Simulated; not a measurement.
**CH7InMgSi: where a starting geometry ends**

The starting geometry of this gas-phase singlet was optimised with GFN2-xTB.

```xyz
11

C    -0.2065    0.9031    0.4549
In    2.6205   -0.6555    0.1980
Mg   -1.0186   -1.9528    1.6856
Si   -0.8527   -0.6762   -0.4573
H    -1.0261    1.5184    0.8266
H     0.3803    0.5926    1.3295
H     0.4225    1.5461   -0.1734
H     0.4760   -1.0800   -1.2238
H    -1.5348   -0.0330   -1.6270
H    -1.4987   -2.2325    3.2508
H     1.3695   -1.9690    1.6446
```

Task: Predict what becomes of its bonds when it is optimised with PBE-D3(BJ)/def2-SVP.

Result: A new bond forms, giving a structure with H11 bridging Mg3 and In2, given below by its coordinates. Distances that change by over a tenth: In2–Si4 (3.53 → 2.98 Å), In2–H11 (2.32 → 2.08 Å), Mg3–Si4 (2.50 → 2.79 Å), Mg3–H11 (2.39 → 1.89 Å). Contacts that close: In2–Mg3 (4.14 → 3.15 Å).

The energy falls by 0.80 eV over 44 steps:

| step | E − E(last) (eV) |
| --- | --- |
| 1 | 0.801 |
| 6 | 0.222 |
| 11 | 0.197 |
| 15 | 0.197 |
| 20 | 0.196 |
| 25 | 0.140 |
| 30 | 0.027 |
| 34 | 0.003 |
| 39 | 0.000 |
| 44 | 0.000 |

Final geometry (Å):

```yaml
atoms:
  - { symbol: C, position_ang: [-0.1398, 1.5112, 0.1788] }
  - { symbol: In, position_ang: [2.3493, -1.3880, 1.0601] }
  - { symbol: Mg, position_ang: [-0.5702, -2.3796, 1.7164] }
  - { symbol: Si, position_ang: [-0.1610, -0.3670, -0.1774] }
  - { symbol: H, position_ang: [-0.7054, 1.7363, 1.1053] }
  - { symbol: H, position_ang: [0.8967, 1.8802, 0.3154] }
  - { symbol: H, position_ang: [-0.6026, 2.0758, -0.6550] }
  - { symbol: H, position_ang: [0.5144, -0.6033, -1.5182] }
  - { symbol: H, position_ang: [-1.6130, -0.7300, -0.4852] }
  - { symbol: H, position_ang: [-2.0672, -2.9119, 2.3683] }
  - { symbol: H, position_ang: [1.2304, -2.8625, 1.9999] }
```

Frequencies at the end are all real (lowest 41 cm⁻¹). Atoms past krypton carry core potentials, without spin–orbit terms. Run with an electronic-structure code, 92 s on 2 threads of Arm Neoverse V1 (shared host).
